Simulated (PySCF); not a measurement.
Species: Ag(CO)(SMe), C2H3AgOS (singlet state).
SMILES: `C[S][Ag]<-[C-]#[O+]`

Computed with TDDFT CAM-B3LYP/def2-SVPD, vertical, gas phase, core orbitals frozen in the response, def2 core potentials past Kr in PySCF. Isolated species at its PBE0-D3(BJ)/def2-SVP geometry, gas phase. Spin–orbit coupling is left out.

Task: Predict the UV-vis stick spectrum at this level.

Result: 

| state | λ (nm) | E (eV) | f | \|μ\| (D) | main configurations (H = HOMO, L = LUMO) |
| --- | --- | --- | --- | --- | --- |
| S1 | 415.3 | 2.99 | 0.0001 | 0.06 | H→L (97%) |
| S2 | 360.0 | 3.44 | 0.100 | 2.77 | H→L+1 (93%) |
| S3 | 324.3 | 3.82 | 0.029 | 1.42 | H-1→L (93%) |
| S4 | 320.9 | 3.86 | 0.013 | 0.95 | H-1→L+1 (96%) |
| S5 | 264.6 | 4.69 | 0.038 | 1.46 | H→L+2 (86%), H→L+4 (9%) |
| S6 | 234.8 | 5.28 | 0.0038 | 0.43 | H→L+3 (80%) |
| S7 | 217.4 | 5.70 | 0.067 | 1.76 | H-1→L+2 (50%), H→L+5 (19%), H-2→L (14%) |
| S8 | 215.7 | 5.75 | 0.063 | 1.71 | H-2→L (39%), H-3→L (26%), H-1→L+3 (11%) |
| S9 | 213.0 | 5.82 | 0.0084 | 0.62 | H-2→L+1 (68%), H-3→L+1 (19%) |
| S10 | 206.2 | 6.01 | 0.080 | 1.87 | H→L+5 (66%), H-1→L+2 (27%) |

Triplets, Tamm–Dancoff:

```json
{"state": "T1", "E (eV)": "2.93", "λ (nm)": "422.5", "main configurations (H = HOMO, L = LUMO)": "H→L (96%)"}
{"state": "T2", "E (eV)": "2.95", "λ (nm)": "420.5", "main configurations (H = HOMO, L = LUMO)": "H→L+1 (96%)"}
{"state": "T3", "E (eV)": "3.57", "λ (nm)": "346.9", "main configurations (H = HOMO, L = LUMO)": "H-1→L (93%)"}
{"state": "T4", "E (eV)": "3.68", "λ (nm)": "336.7", "main configurations (H = HOMO, L = LUMO)": "H-1→L+1 (93%)"}
```

The lowest singlet comes at 415 nm (288 kJ/mol) in the visible; it is dark (f under 0.0005); its leading configuration is HOMO→LUMO (97%). The strongest level in the table is S2 at 3.44 eV (360 nm, f = 0.100). For S1 the Löwdin share of silver is 8% in HOMO and 24% in LUMO; for S2 the Löwdin share of silver is 8% in HOMO and 22% in LUMO+1. Orbital energies (eV): HOMO-3 -11.41, HOMO-2 -10.35, HOMO-1 -7.92, HOMO -7.01, LUMO -1.50, LUMO+1 -1.39, LUMO+2 0.72. The listed states span 3.03 eV, and the widest gap between neighbours is 0.82 eV (S4 to S5). Of the 10 states listed, 7 reach f = 0.01 and 1 stays under 0.0005. S1 lies in the visible range (380 to 750 nm), at 415 nm, dark in the vertical dipole picture (f under 0.0005); light of that wavelength is violet, and its complementary colour is yellow-green; a Tamm–Dancoff triplet lies at 423 nm, without intensity as long as spin–orbit coupling is left out. All these states lie below the vertical ionisation energy of 7.75 eV (ΔSCF). Only the lowest 10 singlets were computed, as vertical energies without vibronic structure.

Time and hardware: the TDDFT CAM-B3LYP/def2-SVPD run behind this (8 atoms in its input) needed 1.8 min of wall time on one thread (processor not recorded).
